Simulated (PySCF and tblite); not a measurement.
Values are calculated unless marked as measured or tabulated.
System: C₅H₇FSi, numbered as in [F:1][SiH2:2][CH:3]1[CH:4]=[CH:5][CH:6]=[CH:7]1.

Motion: rotation about the Si2–C3 bond (torsion F1–Si2–C3–C4 from 178° to 295°, rising). GFN2-xTB gives an electronic barrier of 1.5 kcal/mol.

Question: What does PBE0/pcSseg-1 + D3(BJ) give on GFN2-xTB geometries?

Answer: A barrier of 4.1 kcal/mol, 2.6 above the tight-binding barrier (from unrounded values) and, with GFN2-xTB thermal terms, ΔG‡(298 K) = 4.6 kcal/mol and k = 2.7×10⁹ s⁻¹ (1 equivalent path).

Programs: tblite and PySCF.

Cost: the run behind this (14 atoms in its input) took 31 s (wall time) on one thread of Arm Neoverse V2, with a peak memory of 0.82 GiB. The host was shared with other jobs, which can slow a run.
